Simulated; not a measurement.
Candidate structures and what became of them. [HfH3]+. Multiplicity 1 throughout.

Calculation: PBE/def2-TZVP with def2 ECPs, restricted as run.

```tsv
	start	first stationary point	final structure	point group	ΔE (kcal/mol)
A	trigonal planar	first-order saddle (D3h; trigonal planar; against the end: sorted bond angles differing by up to 20°)	same bonds, pyramidal, angles summing to 300°	C3v	0.0
B	T-shaped	first-order saddle (D3h; trigonal planar; against the end: sorted bond angles differing by up to 20°)	same bonds, pyramidal, angles summing to 300°	C3v	0.0
C	pyramidal, angles summing to 284°	minimum	same bonds, pyramidal, angles summing to 300°	C3v	0.0
```

A symmetric start tends to keep its symmetry and may stop on a saddle point; such points were followed down their imaginary modes. ΔE is the electronic energy of the final structure above the lowest one found. Bonds are judged by distance (1.2 times the sum of covalent radii, 1.32 for bridging hydrogen, 1.5 where pieces are held stiffly; atoms across a flat four-ring of two O, N, S or halogen bridges, and doubly bridged s-block atoms, are not joined). These are local relaxations, not a global search.
Spin–orbit coupling is left out, which matters for heavy atoms.
